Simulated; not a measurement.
(2-cyanopyrimidin-4-yl)boronic acid (C₅H₄BN₃O₂), SMILES N#Cc1nccc(B(O)O)n1.

Geometry: PBE-D3(BJ)/def2-SVP. One conformer was computed; it need not be the lowest.

The numbers are results of PBE-D3(BJ)/def2-SVP, not measurements.

Each state was relaxed at this level (stationary points, no frequency check), unrestricted for open shells, gas phase, no zero-point terms. λ is the four-point inner reorganisation energy.

Q: Estimate the ionisation, attachment and triplet energies that can be given, with their reorganisation energies. (Estimate from the structure and the level; the computed values follow.)

A: 
```
quantity           at the neutral's geometry (eV)  adiabatic (eV)  at the other state's geometry (eV)  relaxation of that state (meV)  relaxation of the neutral (meV)  λ (meV)
-----------------  ------------------------------  --------------  ----------------------------------  ------------------------------  -------------------------------  -------
ionisation energy                            9.62            9.06                                8.36                             561                              697     1258
electron affinity                            0.82            1.02                                1.22                             202                              199      400
T1 energy                                    3.19            2.71                                2.06                             482                              646     1128
```
